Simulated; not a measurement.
Excited configurations of Lr: one electron is placed in a higher orbital outside [Rn] 5f14 7s2. The ground configuration is [Rn] 5f14 7s2 7p1. Method: scalar-relativistic Kohn-Sham, PBE, spin-polarised, spherical densities, finite nucleus; open shells are filled with parallel spins first (spin-orbit coupling, left out, can overturn this in heavy ions); Fermi nuclear charge, rms radius 5.95 fm (estimated from 0.836 A^(1/3) + 0.57 fm); computed with a radial shooting solver on a logarithmic mesh with Libxc functionals. Excitation = E - E(ground); binding = E(ion) - E, where the ion is the core of charge +1; n* = 1/sqrt(2 binding) in atomic units, and the quantum defect is n - n*.

\begin{tabular}{lrrrrr}
outer orbital & excitation (eV) & binding (eV) & n* & quantum defect & eigenvalue (eV) \\ \hline
6d & -0.584 & 4.594 & 1.721 & 4.279 & -1.498 \\
7d & 2.446 & 1.564 & 2.950 & 4.050 & -0.803 \\
7f & 3.321 & 0.688 & 4.447 & 2.553 & -0.406 \\
\end{tabular}

The Delta-SCF ionisation energy is 4.009 eV (NIST Atomic Spectra Database: 4.96 eV, measured). Self-interaction in the functional shifts the binding energies and quantum defects, so they are the method's values and not measured ones. Open shells are spherical and high-spin; term and fine-structure splittings are not resolved. Spin-orbit splitting is averaged out at the scalar-relativistic level. A negative excitation energy means that this level of theory puts the configuration below the NIST ground configuration.

Timing: 5 timed runs behind this took 0.39 to 0.98 s of wall time each (median 0.41 s), on one thread (processor not recorded).
